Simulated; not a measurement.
Reactions of `C[Te]CO`.

Gas-phase electronic energies from the program, PBE0-D4/def2-TZVP geometries. CBS: MP2 limit from def2 TZ/QZ plus the TZ coupled-cluster correction, frozen cores. This one scheme is used for every species. Functionals use def2-TZVPP. No spin–orbit coupling; open shells (•) take unrestricted orbitals. Elements past krypton have def2 core potentials. For Ge, Te outer-core shells are correlated without core-valence functions, which leaves a few kJ/mol of doubt a bond. Scalar relativity is left out up to krypton. One conformer a species, not always the lowest.

| reaction | CCSD(T)/CBS(def2) (kJ/mol) |
| --- | --- |
| `C[Te]CO` + H₂ → `OC[TeH]` + CH₄ | -51 |
| `C[Te]CO` + GeH₄ → `C[Te][GeH3]` + CH₃OH | ? |
| `C[Te]CO` + `CC=N` → `C[Te]C(C)=N` + CH₃OH | -10 |
| `C[Te]CO` → `[CH2]` (triplet) + `OC[TeH]` | 452 |
| `C[Te]CO` + `C#CC(=O)O` → `C#CC(=O)OC` + `OC[TeH]` | 56 |
| `C[Te]CO` + `CC=S` → `C[Te]C(C)=S` + CH₃OH | ? |
| `C[Te]CO` → `[CH2][Te]C`• + `[OH]`• | 396 |
| `C[Te]CO` + GeH₄ → `OC[Te][GeH3]` + CH₄ | ? |
| `C[Te]CO` + CH₄ → `CC[Te]C` + H₂O | -43 |
| `C[Te]CO` → `[CH2]O`• + `C[Te]`• | 252 |

(1) Fill in the missing values. (Best estimate.)

Largest T1 diagnostic: 0.019, for `[CH2][Te]C`•.

Results:

(1) The calculation gave: `C[Te]CO` + GeH₄ → `C[Te][GeH3]` + CH₃OH: -85.8 kJ/mol; `C[Te]CO` + `CC=S` → `C[Te]C(C)=S` + CH₃OH: -30.4 kJ/mol; `C[Te]CO` + GeH₄ → `OC[Te][GeH3]` + CH₄: -97.2 kJ/mol.

Wall times of runs on species here (2 to 12 atoms): PBE0-D4/def2-TZVPP single point (21 runs), 0.05 to 19 s each; CCSD(T)/def2-TZVPP single point (21 runs), 0.1 s to 16 min each. They ran on 2 to 4 threads of various AMD EPYC, Arm Neoverse and Intel Xeon processors (where recorded). Some hosts were shared, so the times are rough. The program was a development build.
